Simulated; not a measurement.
`[SiH3][Zn][Cl]` + CH₃SH → `C[S][Zn][Cl]` + SiH₄ at 400 K and 1 bar (cleavage of the Zn–Si bond).

Isolated molecules relaxed with PBE0-D4/def2-TZVP; ΔE leaves out vibrations. CCSD(T)/CBS is the MP2 limit (def2-TZVPP, def2-QZVPP) plus CCSD(T) − MP2 in def2-TZVPP, frozen cores. This one scheme is used for every species. Scalar relativity is left out up to krypton. One conformer a species, not always the lowest.

```json
{"species": "`[SiH3][Zn][Cl]`", "CCSD(T)/CBS energy (Eh)": "-2529.09474", "H − E (kJ/mol)": "93.3", "S (J/(mol·K))": "338.6"}
{"species": "CH₃SH", "CCSD(T)/CBS energy (Eh)": "-438.22835", "H − E (kJ/mol)": "138.7", "S (J/(mol·K))": "269.4"}
{"species": "`C[S][Zn][Cl]`", "CCSD(T)/CBS energy (Eh)": "-2675.87800", "H − E (kJ/mol)": "134.3", "S (J/(mol·K))": "376.1"}
{"species": "SiH₄", "CCSD(T)/CBS energy (Eh)": "-291.46306", "H − E (kJ/mol)": "96.9", "S (J/(mol·K))": "218.6"}
```

H − E and S are ideal-gas, rigid-rotor, harmonic terms from PBE0-D4/def2-TZVP, for one conformer and one mirror image of each species. 1 Eh = 2625.50 kJ/mol, R = 8.31446 J/(mol·K).

By hand: ΔE, ΔH, ΔS and ΔG.

ΔE = (-2675.87800) + (-291.46306) − (-2529.09474) − (-438.22835) = -0.01797 Eh = -47.2 kJ/mol. Δ(H − E) = 134.3 + 96.9 − 93.3 − 138.7 = -0.8, so ΔH = -48.0 kJ/mol. ΔS = 376.1 + 218.6 − 338.6 − 269.4 = -13.3 J/(mol·K). ΔG = -48.0 − 400 × (-13.3)/1000 = -42.7 kJ/mol.

By hand: the equilibrium constant, and the temperature at which ΔG would vanish if ΔH and ΔS stayed fixed.

log₁₀ K = −ΔG/(RT ln 10) = 5.6. ΔG = 0 at ΔH/ΔS = 3609 K, far beyond where these terms or the molecules hold.

The number of gas molecules stays the same, so ΔS is small and ΔH decides. A doubt of 5 kJ/mol in ΔE shifts log₁₀ K by 0.7 here. Other conformers and mirror images would add mixing entropy, several J/(mol·K) or more a flexible species. These are equilibria of isolated gas molecules and say nothing of rates. Largest T1 diagnostic: 0.014 (customary marks: 0.02 for closed shells, 0.045 for open ones).

Wall-clock times of runs on species here (5 to 7 atoms): CCSD(T)/def2-TZVPP single point (2 runs), 1 to 1.4 s each; PBE0-D4/def2-TZVPP single point (4 runs), 0.35 to 3.3 s each; PBE0-D4/def2-TZVP relaxation (4 runs), 2 to 20 s each; CCSD(T)/def2-QZVPP single point (2 runs), 12 to 14 s each; PBE0-D4/def2-TZVP vibrational analysis (4 runs), 7.5 to 77 s each. They ran on 2 to 4 threads of Arm Neoverse V2 or Intel Xeon 6975P-C (where recorded). Some hosts were shared, and the program was a development build.
